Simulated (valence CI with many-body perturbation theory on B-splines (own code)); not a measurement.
## Ladder of approximations for Lr²⁹⁺

Computed by valence CI with perturbative core correlation (CI+MBPT): six valence electrons over a frozen Dirac-Fock core [Xe] 4f14, radial functions for each j: 7 s, 7 p, 8 d, 6 f, 4 g, 1 h, with the one-electron correlation potential Σ1, the two-electron term Σ2, the three-electron term Σ3, Breit, model QED; selected CI, second order for the rest, scaled by the run's own slope (own B-spline code, finite nucleus).

No measured spectrum was set against this ion. As an estimate, large intervals hold to a few tenths of a per cent, small ones and those within an open d or f shell to about a per cent. Not all symmetries were solved, so the list stops early. Among the levels kept, up to 510 cm⁻¹ of a level comes from second order outside the variational space, and about a tenth of that is noise between levels of different J, which matters for small intervals. Only levels of the ground parity were solved; by the run's estimate the other parity begins above the list, which can be wrong where configurations are misplaced.

Each rung adds one term. CI alone is the Dirac-Coulomb CI over the frozen core; QED comes last and gives the full result, which names the levels. Energies are above (5d3/2^4 5d5/2^2) J=4 on the same rung, in cm⁻¹.

Levels are named by their leading jj configuration (3d3/2^4 stands for four electrons in 3d with j = 3/2), which in mixed levels can hold well under half, so a name can repeat and another be missing.

```json
{"Level": "(5d3/2^4 5d5/2^2) J=2", "CI alone": "15862"}
{"Level": "(5d3/2^4 5d5/2^2) J=0", "CI alone": "54567"}
{"Level": "(5d3/2^3 5d5/2^3) J=3", "CI alone": "159597"}
{"Level": "(5d3/2^3 5d5/2^3) J=4", "CI alone": "164139"}
{"Level": "(5d3/2^3 5d5/2^3) J=1", "CI alone": "169525"}
{"Level": "(5d3/2^3 5d5/2^3) J=5", "CI alone": "185037"}
```

Q: What do these energies become with core correlation, Breit and QED?

A: (5d3/2^4 5d5/2^2) J=2 15728 (-134); (5d3/2^4 5d5/2^2) J=0 55548 (+981); (5d3/2^3 5d5/2^3) J=3 161798 (+2200); (5d3/2^3 5d5/2^3) J=4 165293 (+1154); (5d3/2^3 5d5/2^3) J=1 172088 (+2564); (5d3/2^3 5d5/2^3) J=5 184046 (-991).

Q: How does the ionisation energy move along the ladder, and which term matters most?

A: CI alone 884.19, + Σ1 886.35, + Σ2 889.09, + Σ3 889.11, + Breit 888.77, + QED 888.81 eV. The largest step is Σ2, 2.74 eV. NIST lists 888 ± 4 eV (theoretical).

Timing: the run behind this needed 44 min of wall time on one thread of Intel Xeon at 2.3 GHz. The host was shared, so the time is rough.
